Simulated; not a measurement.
Reactions of CH5BS2 (`CB(S)S`).

Calculated with an electronic-structure code (gas phase, PBE0-D4/def2-TZVP geometries, no zero-point term in ΔE). CBS: MP2 limit from def2 TZ/QZ plus the TZ coupled-cluster correction, frozen cores. Small cases extrapolate CCSD(T) itself. Functionals use def2-TZVPP. B3LYP here is the variant with VWN-RPA as its local correlation; programs differ in this. For Br, V outer-core shells are correlated without core-valence functions, which leaves a few kJ/mol of doubt a bond. Scalar relativity is left out up to krypton. Each species was taken in one conformer, which may not be the lowest.

```
                                                                   reaction  MP2/CBS(def2) (eV)  HF/CBS(def2) (eV)  B3LYP-D4 (eV)
                          `CB(S)S` + `C[SiH](N)O` → `CB(C)S` + `N[SiH](O)S`                0.06              -0.02           0.05
`CB(S)S` + `[O]=[V]([OH])([F])[Cl]` → `SB(S)Cl` + `[CH3][V](=[O])([OH])[F]`                1.07               0.66           0.86
                                            `CB(S)S` + CH₄ → `CB(C)S` + H₂S                0.83               0.69           0.78
                    `CB(S)S` + `F[Si]1(Br)BC1` → `FB(S)S` + `C[Si]1(Br)BC1`                0.06               0.03           0.02
               `CB(S)S` + `[OH][Al]([F])[SH]` → `C[O][Al]([F])[SH]` + `SBS`                1.18               0.87           0.98
                    `CB(S)S` + `CO[Si](F)(F)F` → `COB(S)S` + `C[Si](F)(F)F`               -0.11               0.01          -0.14
                                      `CB(S)S` + `N=CO` → `C/N=C/O` + `SBS`                0.76               0.64           0.68
                                         `CB(S)S` + CH₃OH → `COB(S)S` + CH₄               -1.20              -1.26          -1.24
                                      `CB(S)S` + `COBS` → `COB(C)S` + `SBS`               -0.05              -0.01          -0.04
```

Problem. Give the CCSD(T)/CBS values in the same order. (Estimate.)

Solution. The calculation gave: 0.05, 0.75, 0.76, 0.05, 1.09, -0.11, 0.73, -1.20, -0.06 eV.

Largest T1 diagnostic: 0.032, for `[O]=[V]([OH])([F])[Cl]`, so its coupled-cluster energy is less sure.

Extrapolated directly: `CB(S)S` + CH₃OH → `COB(S)S` + CH₄.

Wall-clock times of runs on species here (3 to 12 atoms): PBE0-D4/def2-TZVPP single point (23 runs), 0.25 to 4.8 s each on 2 to 4 threads; B3LYP-D4/def2-TZVPP single point (23 runs), 0.25 to 13 s each on 2 to 4 threads; PBE0-D4/def2-TZVP relaxation (23 runs), 0.6 s to 3.4 min each on 2 to 4 threads, plus one NVIDIA H100 GPU for 2 of the runs; CCSD(T)/def2-TZVPP single point (23 runs), 0.3 s to 4.7 min each on 2 to 4 threads, plus one NVIDIA H100 GPU for 3 of the runs; PBE0-D4/def2-TZVP vibrational analysis (18 runs), 1.7 s to 3.3 min each on 2 to 4 threads. They ran on various AMD EPYC, Arm Neoverse and Intel Xeon processors (where recorded). Some hosts and some GPUs were shared with other jobs. The program was a development build.
